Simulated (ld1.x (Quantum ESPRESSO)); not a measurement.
**Transferability test, TM potential for Pm**

```
Element                 : Pm
Generator               : ld1.x (Quantum ESPRESSO) 7.5
Type                    : norm-conserving Troullier–Martins (Kleinman–Bylander form)
Functional              : PBE
Relativity              : fully relativistic
Frozen core             : [Kr] 4d10
Valence charge          : 15
Reference configuration : 4f5 5s2 5p6 5d0.5 6s1.5 6p0
Partial waves           : 5p (bound): rc 2.75 bohr; 5d (bound): rc 2.90 bohr; 4f (bound): rc 1.45 bohr; 5s (bound): rc 1.75 bohr
Local potential         : the s channel
Core correction         : a·sin(br)/r model core, default radius (core density twice the valence density)
```

Open shells are filled in proportion to 2j + 1 (rel_dist='average').

Occupied shells without a wave of their own: 6s. They enter only through the test configuration that unscreens the potential, and ld1.x also counts them in the model core charge.

Energies are relative to the spin-unpolarised reference configuration 4f5 5s2 5p6 5d0.5 6s1.5 6p0; without spin polarisation the order of configurations can differ from experiment.

ld1.x takes every shell without a wave as core, so the model core holds the 6s electrons as well and exchange and correlation see them twice. This cancels in the reference configuration, but the file is broken for other ones, and its errors say nothing about a proper core correction.

```
  valence configuration  charge  ΔE all-electron (eV)  error AE − PS (meV)
4f5 5s2 5p6 5d0 6s2 6p0       0                -0.901                  +53
4f5 5s2 5p6 5d0 6s1 6p0      +1                 4.973                 -166
4f5 5s2 5p6 5d0 6s0 6p0      +2                15.913                 -720
4f3 5s2 5p6 5d0 6s0 6p0      +4                80.067                -1636
4f5 5s2 5p6 5d0 6s0 6p2       0                 3.968                 -260
4f5 5s2 5p6 5d1 6s0 6p0      +1                 6.210                 -389
4f4 5s2 5p6 5d0 6s2 6p0      +1                 7.773                 +149
```

Levels in the configuration 4f5 5s2 5p6 5d0 6s0 6p2:

| level | all-electron (eV) | pseudo (eV) |
| --- | --- | --- |
| 4f j=5/2 | -4.760 | -4.766 |
| 4f j=7/2 | -4.288 | -4.295 |
| 5s j=1/2 | -44.246 | -44.253 |
| 5p j=1/2 | -27.368 | -27.368 |
| 5p j=3/2 | -24.083 | -24.087 |
| 6p j=1/2 | -2.389 | -2.295 |
| 6p j=3/2 | -2.177 | -2.118 |

A Bessel basis up to 400 Ry misses an occupied level by 0.26 Ry, so cutoffs and ghosts were not judged.

The calculation behind this took 3.1 s of wall time on one thread (processor not recorded).
